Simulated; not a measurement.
Charge is removed step by step from the 6p down level of Sg2+, starting from [Hg] 5f14 6p(up 3, down 3) 6d3 7s1. Method: scalar-relativistic Kohn-Sham, LDA (Slater exchange, Perdew-Wang correlation), spin-polarised, spherical densities, point nucleus; open shells are filled with parallel spins first (spin-orbit coupling, left out, can overturn this in heavy ions); computed with a radial shooting solver on a logarithmic mesh with Libxc functionals.

removed (e) = 0: E - E(0) (eV) 0.000; eigenvalue (eV) -57.711; E minus straight line (eV) 0.000
removed (e) = 0.1: E - E(0) (eV) 5.826; eigenvalue (eV) -58.984; E minus straight line (eV) -0.587
removed (e) = 0.2: E - E(0) (eV) 11.780; eigenvalue (eV) -60.268; E minus straight line (eV) -1.046
removed (e) = 0.3: E - E(0) (eV) 17.862; eigenvalue (eV) -61.563; E minus straight line (eV) -1.376
removed (e) = 0.4: E - E(0) (eV) 24.074; eigenvalue (eV) -62.867; E minus straight line (eV) -1.576
removed (e) = 0.5: E - E(0) (eV) 30.417; eigenvalue (eV) -64.181; E minus straight line (eV) -1.646
removed (e) = 0.6: E - E(0) (eV) 36.892; eigenvalue (eV) -65.504; E minus straight line (eV) -1.584
removed (e) = 0.7: E - E(0) (eV) 43.500; eigenvalue (eV) -66.836; E minus straight line (eV) -1.389
removed (e) = 0.8: E - E(0) (eV) 50.241; eigenvalue (eV) -68.176; E minus straight line (eV) -1.060
removed (e) = 0.9: E - E(0) (eV) 57.116; eigenvalue (eV) -69.524; E minus straight line (eV) -0.598
removed (e) = 1: E - E(0) (eV) 64.126; eigenvalue (eV) -70.881; E minus straight line (eV) 0.000

Removing the whole electron costs 64.126 eV by Delta-SCF, against 57.711 eV from minus the eigenvalue at the starting occupation. Slater's transition state (half an electron removed) gives 64.181 eV. Integrating minus the eigenvalue over the occupation (Janak's theorem) gives 64.219 eV. In this scalar-relativistic scheme the density is built from large components alone, so the theorem holds only approximately. The mean slope of the eigenvalue, de/dn, is 13.2 eV per electron.

Timing: 11 timed runs behind this needed 0.52 to 0.53 s of wall time each (median 0.52 s), on one thread (processor not recorded).
